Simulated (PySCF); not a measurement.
[Gd(CO3)]+ at several levels of theory

Computed with PySCF 2.14.0 (density fitting, no spin-orbit coupling) at the geometry relaxed with BP86:

```xyz
5
[Gd(CO3)]+ (singlet in the valence; each metal's 4f electrons, 7 of them, lie in its core potential, out of spins and levels)
Gd    0.0000    0.0000   -0.4418
O     1.1192    0.0000    1.2704
O    -1.1192    0.0000    1.2704
C     0.0000    0.0000    2.1193
O     0.0000    0.0000    3.3057
```

| level | basis | state | HOMO (eV) | gap (eV) | charge on Gd1 (e) | population of f-type functions on Gd1 (polarisation alone where 4f lies in the core) | dipole about the centre of mass (D) | largest force component (eV/Å) |
| --- | --- | --- | --- | --- | --- | --- | --- | --- |
| BP86 | Gd lcecp-1-SVP with ECP53, O def2-SVP, C def2-SVP | singlet | -11.11 | 2.36 | 1.39 | 0.07 | 9.75 | 0.01 |
| r2SCAN | the same | singlet | -11.27 | 2.93 | 1.49 | 0.07 | 10.48 | 1.00 |
| M06-L | the same | singlet | -11.21 | 3.20 | 1.57 | 0.06 | 10.72 | 1.17 |
| CAM-B3LYP | the same | singlet | -13.88 | 6.42 | 1.50 | 0.07 | 11.02 | 1.71 |
| BP86 | Gd lcecp-1-TZVP with ECP53, O def2-TZVP, C def2-TZVP | singlet | -11.10 | 2.41 | 1.64 | 0.07 | 10.07 | 0.26 |

In the lcecp rows the 4f levels are missing from HOMO and gap, and the state counts the valence alone.

Charges are Mulliken's, which hang on the basis. The relaxation used the grid (50, 194), these runs (75, 302) or, all-electron (x2c bases, spin-free X2C Hamiltonian), (99, 590).

Task: What does TPSSh with Gd lcecp-1-SVP with ECP53, O def2-SVP, C def2-SVP give here?

Result: state singlet, HOMO (eV) -11.64, gap (eV) 3.26, charge on Gd1 (e) 1.48, population of f-type functions on Gd1 (polarisation alone where 4f lies in the core) 0.07, dipole about the centre of mass (D) 10.41, largest force component (eV/Å) 0.83. Time: 4.1 s on 2 threads of Intel(R) Xeon(R) 6975P-C (Granite Rapids) (shared host), from an already converged density.

In the first row's basis the gap widens with exact exchange: 2.4 to 3.2 eV for BP86, r2SCAN, M06-L (none); 3.3 eV for TPSSh (a fixed share); 6.4 eV for CAM-B3LYP (rising or full at long range).

An lcecp potential fixes the number of 4f electrons, so in runs with it no electron can move into or out of that shell.
